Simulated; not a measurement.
## What each rung costs, and what it gives

Saddle point of C$_{2}$H$_{7}$GaO, singlet (C₂H₇GaO ([CH3][O][GaH][CH3]) → CH₃Ga ([CH3][Ga]) + CH₄O ([CH3][OH]); bonds formed: O2–H4; bonds broken: Ga1–O2, Ga1–H4), PBE0-D4/def2-TZVP structure:

```xyz
11
angstrom
Ga -1.2801 -0.6368 0.4102
O 0.4363 -0.0648 1.2832
C 1.7370 -0.0746 0.7462
H -0.3012 -1.2207 1.5993
C -1.6785 0.3990 -1.2256
H 2.4751 0.0723 1.5411
H 1.8551 0.7323 0.0134
H 1.9696 -1.0228 0.2415
H -0.9179 0.1868 -1.9833
H -2.6607 0.1639 -1.6376
H -1.6347 1.4655 -0.9883
```

Barriers are electronic and count from the start structure reached by relaxing down the imaginary mode.

Program: an electronic-structure code. Basis: as named in each row. Cores are frozen in the correlated methods. Filled d shells of the heavier atoms are correlated. The def2 sets are not built for correlating such inner shells, so the correlated values are less sure here. B3LYP uses VWN-RPA correlation. Extrapolation: Hartree–Fock as exp(−7.88 √X), correlation as X^−2.97.

Times are rough, for one single point on 4 threads of a shared host (Intel Xeon 6975P-C).

The estimate by CCSD(T) at an estimated basis limit (MP2 extrapolated from triple and quadruple zeta, plus CCSD(T) − MP2 in triple zeta) is 2.501 eV.

```json
{"method": "HF", "basis": "STO-3G", "time (s)": "under 1", "barrier (eV)": "4.288", "method less estimate": "1.787"}
{"method": "SPW92", "basis": "def2-SVP", "time (s)": "under 1", "barrier (eV)": "2.008", "method less estimate": "-0.492"}
{"method": "PBE-D4", "basis": "def2-SVP", "time (s)": "under 1", "barrier (eV)": "2.061", "method less estimate": "-0.440"}
{"method": "B3LYP-D4", "basis": "6-31G", "time (s)": "under 1", "barrier (eV)": "2.362", "method less estimate": "-0.139"}
{"method": "PBE0-D4", "basis": "def2-SVP", "time (s)": "under 1", "barrier (eV)": "2.395", "method less estimate": "-0.106"}
{"method": "SPW92", "basis": "def2-TZVPP", "time (s)": "under 1", "barrier (eV)": "2.003", "method less estimate": "-0.498"}
{"method": "PBE-D4", "basis": "def2-TZVPP", "time (s)": "1", "barrier (eV)": "2.058", "method less estimate": "-0.443"}
{"method": "BHLYP-D4", "basis": "def2-TZVPP", "time (s)": "1", "barrier (eV)": "2.717", "method less estimate": "0.217"}
{"method": "BLYP-D4", "basis": "def2-TZVPP", "time (s)": "2", "barrier (eV)": "2.081", "method less estimate": "-0.420"}
{"method": "B3LYP-D4", "basis": "def2-TZVPP", "time (s)": "2", "barrier (eV)": "2.343", "method less estimate": "-0.158"}
{"method": "CAM-B3LYP-D4", "basis": "def2-TZVPP", "time (s)": "2", "barrier (eV)": "2.530", "method less estimate": "0.029"}
{"method": "PBE-D4", "basis": "STO-3G", "time (s)": "2", "barrier (eV)": "2.851", "method less estimate": "0.350"}
{"method": "PBE0-D4", "basis": "def2-TZVPP", "time (s)": "2", "barrier (eV)": "2.383", "method less estimate": "-0.117"}
{"method": "r2SCAN0-D4", "basis": "def2-TZVPP", "time (s)": "2", "barrier (eV)": "2.531", "method less estimate": "0.030"}
{"method": "wB97M-V", "basis": "def2-SVP", "time (s)": "2", "barrier (eV)": "2.512", "method less estimate": "0.011"}
{"method": "r2SCAN-D4", "basis": "def2-TZVPP", "time (s)": "2", "barrier (eV)": "2.312", "method less estimate": "-0.189"}
{"method": "PBE-QIDH", "basis": "def2-TZVPP", "time (s)": "3", "barrier (eV)": "2.621", "method less estimate": "0.120"}
{"method": "RPA on PBE", "basis": "def2-TZVPP", "time (s)": "3", "barrier (eV)": "2.475", "method less estimate": "-0.025"}
{"method": "wB97X-V", "basis": "def2-TZVPP", "time (s)": "4", "barrier (eV)": "2.639", "method less estimate": "0.138"}
{"method": "B2PLYP", "basis": "def2-TZVPP", "time (s)": "4", "barrier (eV)": "2.439", "method less estimate": "-0.062"}
{"method": "wB97M-V", "basis": "def2-TZVPP", "time (s)": "4", "barrier (eV)": "2.515", "method less estimate": "0.014"}
{"method": "B97M-V", "basis": "def2-TZVPP", "time (s)": "4", "barrier (eV)": "2.451", "method less estimate": "-0.050"}
{"method": "CCSD(T)", "basis": "def2-SVP", "time (s)": "4", "barrier (eV)": "2.640", "method less estimate": "0.139"}
{"method": "MP2", "basis": "def2-QZVPP", "time (s)": "20", "barrier (eV)": "2.523", "method less estimate": "0.022"}
{"method": "CCSD(T)", "basis": "def2-TZVPP", "time (s)": "46", "barrier (eV)": "2.573", "method less estimate": "0.072"}
```

All methods are single points on the PBE0-D4 structures.

The T1 diagnostic stays at or below 0.017. The restricted Hartree–Fock reference is unstable towards an unrestricted one at one or more of these structures.

Labels in which every atom is bracketed show which atoms are joined, not bond orders.
